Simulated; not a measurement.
Exchange energies: the exact (Fock) value of the Kohn-Sham orbitals and density-functional approximations, as 100 (|E| - |E exact|)/|E exact|, negative where the magnitude is too small. Species: Sr [Kr] 5s2; B2+ [He] 2s1; Bh14+ [Rn] 5f7; C3+ [He] 2s1. Calculated with a radial shooting solver on a logarithmic mesh with Libxc functionals: non-relativistic Kohn-Sham, PBE, spin-polarised, spherical densities, point nucleus. Every spin shell is full or empty, so the densities are truly spherical. Functionals are evaluated on that one density, not self-consistently.

\begin{tabular}{lrrrr}
functional & Sr & B2+ & Bh14+ & C3+ \\ \hline
exact (hartree) & -101.876 & -3.21950 & -541.132 & -3.94226 \\
LDA & -5.43 & -13.35 & -3.41 & -13.31 \\
revPBE & -0.24 & +0.09 & -0.28 & +0.04 \\
OPTX & +0.92 & -0.10 & +2.19 & -0.14 \\
G96 & +0.32 & -0.09 & +0.46 & -0.11 \\
revTPSS & -0.83 & +0.26 & -0.90 & +0.24 \\
MS2 & -0.46 & +0.47 & -0.70 & +0.44 \\
Tao-Mo & -0.69 & +0.52 & -0.84 & +0.50 \\
TASK & -2.44 & -1.38 & -1.66 & -1.51 \\
\end{tabular}

Timing: 4 timed runs behind this took 0.13 to 0.45 s of wall time each, on one thread (processor not recorded).
